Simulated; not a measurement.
O4+, configuration 2s2 2p2 (not the ground configuration). All-electron calculation, scalar-relativistic Kohn-Sham, PBEsol, spin-polarised, spherical densities, point nucleus; open shells are filled with parallel spins first. Program: a radial shooting solver on a logarithmic mesh with Libxc functionals.

X-ray form factor f0, the Fourier transform of the density (f0(0) = 4):

| sin(theta)/lambda (1/angstrom) | f0 (electrons) |
|---|---|
| 0.05 | 3.947 |
| 0.1 | 3.793 |
| 0.15 | 3.551 |
| 0.2 | 3.240 |
| 0.25 | 2.883 |
| 0.3 | 2.504 |
| 0.4 | 1.762 |
| 0.5 | 1.132 |
| 0.6 | 0.663 |
| 0.8 | 0.159 |
| 1 | 0.009 |
| 1.25 | 0.000 |
| 1.5 | 0.026 |
| 2 | 0.049 |

Time and hardware: the calculation behind this took 0.05 s on one thread (processor not recorded).
